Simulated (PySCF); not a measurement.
C2H6Al2F4, neutral, multiplicity 1. Atoms are numbered in the order given.

```xyz
14

Al     1.2633     0.0000     0.0041
Al    -1.2633     0.0000     0.0041
C      0.0000     1.6554    -0.0977
H      0.8478     2.1198     0.4454
H     -0.8478     2.1198     0.4454
H      0.0000     2.0532    -1.1246
F      2.0414     0.0000     1.4762
F      2.1698     0.0000    -1.3910
C      0.0000    -1.6554    -0.0977
H     -0.8478    -2.1198     0.4454
H      0.8478    -2.1198     0.4454
H      0.0000    -2.0532    -1.1246
F     -2.0414     0.0000     1.4762
F     -2.1698     0.0000    -1.3910
```

Coordinates come from a r2SCAN-D4/def2-SVP optimisation. The isomer is the one that the SMILES or the coordinates give; other isomers of the formula were not compared.

Method: C-PCM-PBE0/def2-SVP (PySCF 2.14.0).

The values are the electrostatic part of the solvation free energy, E(continuum) − E(gas) at the gas-phase geometry, in a cavity of scaled van der Waals radii (PySCF's table); cavitation and dispersion terms are not included. A continuum can't describe solvent molecules that bind to the metal. In vacuum the orbital gap is 9.64 eV. The dipole moment in vacuum is 0.10 D.

Computed values in water (ε = 78.36), diethylether (ε = 4.24), dimethylsulfoxide (ε = 46.83):
| solvent | ε | ΔG(elec) (kcal/mol) | dipole (D) | gap (eV) |
|---|---|---|---|---|
| water | 78.36 | -14.2 | 0.04 | 9.42 |
| diethylether | 4.24 | -10.8 | 0.06 | 9.48 |
| dimethylsulfoxide | 46.83 | -14.1 | 0.04 | 9.42 |
